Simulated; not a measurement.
Starting geometry of a relaxation: [HfF3]+, multiplicity 1.

```xyz
4

Hf     0.0992     0.7003     0.2197
F      1.5554    -0.3606    -0.1655
F     -0.7863    -0.5616     1.2748
F     -0.8684     0.2219    -1.3290
```
Charge +1, spin multiplicity 1.

Describe the outcome of relaxing it with r2SCAN/def2-TZVP with def2 ECPs, unrestricted.

After 5 energy evaluations the energy has fallen by 31.59 kJ/mol and the intended bonds are there, in a shape that is pyramidal, angles summing to 322°. The end point (C3v): minimum.

Final distances Hf1–F2 1.845 Å, Hf1–F3 1.845 Å, Hf1–F4 1.845 Å; angles at Hf1 107, 107, 107°.

No other multiplicity that converged ends lower. At the end point <S²> = 0.00. Spin–orbit coupling is left out, which matters for heavy atoms. Bonds are judged by distance (1.2 times the sum of covalent radii, 1.32 for bridging hydrogen, 1.5 where pieces are held stiffly; atoms across a flat four-ring of two O, N, S or halogen bridges, and doubly bridged s-block atoms, are not joined).

The first relaxation and Hessian took roughly 90 core-seconds.
